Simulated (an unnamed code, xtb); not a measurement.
One start relaxed at several levels (xtb for GFN2-xTB, else the unnamed code in def2-TZVP; the unnamed code runs restricted): neopentasilane (intended: SMILES [SiH3][Si]([SiH3])([SiH3])[SiH3]), torsions set: Si1-Si2-Si3-H9 = 120 deg, Si1-Si2-Si4-H12 = -60 deg.

```xyz
17

Si     0.1967    -1.8345    -1.4418
Si     0.0017    -0.0005     0.0038
Si    -2.2488     0.3257     0.5703
Si     1.2319    -0.3978     1.9541
Si     0.8232     1.9070    -1.0822
H     -0.2991    -3.0767    -0.8451
H      1.5833    -2.0916    -1.8363
H     -0.5595    -1.6508    -2.6825
H     -2.4799     0.2191     2.0129
H     -3.1298    -0.6569    -0.0632
H     -2.7453     1.6439     0.1702
H      0.7683    -1.5876     2.6718
H      2.6571    -0.6054     1.6928
H      1.1451     0.7150     2.9027
H      2.2304     1.7739    -1.4658
H      0.0873     2.2078    -2.3120
H      0.7376     3.1095    -0.2499
```
Charge 0, spin multiplicity 1.

The start has one silyl group (on Si3) eclipsed and the other three staggered, so about C3v symmetry, which a relaxation tends to keep; saddle points are then followed down their imaginary modes, and whether a run stops on one can hang on numerical noise. Bonds are judged by distance (1.2 times the sum of covalent radii, 1.32 for bridging hydrogen, 1.5 where pieces are held stiffly; atoms across a flat four-ring of two O, N, S or halogen bridges, and doubly bridged s-block atoms, are not joined).

| level | first stationary point | lowering from it (kcal/mol) | final structure | point group | Si–Si bonds (Å) | Si–H bonds (Å) | lowest mode (cm⁻¹) | rough cost (core-s, shared machine) |
|---|---|---|---|---|---|---|---|---|
| GFN2-xTB | first-order saddle, 46i cm⁻¹ | 0.2 | same bonds | Td | 2.344 | 1.465 | 41 | - |
| PBE | first-order saddle, 80i cm⁻¹ | 0.7 | same bonds | Td | 2.351 | 1.497 to 1.498 | 69 | 2000 |
| PBE0 | first-order saddle, 81i cm⁻¹ | 0.7 | same bonds | Td | 2.341 | 1.488 | 67 | 4000 |
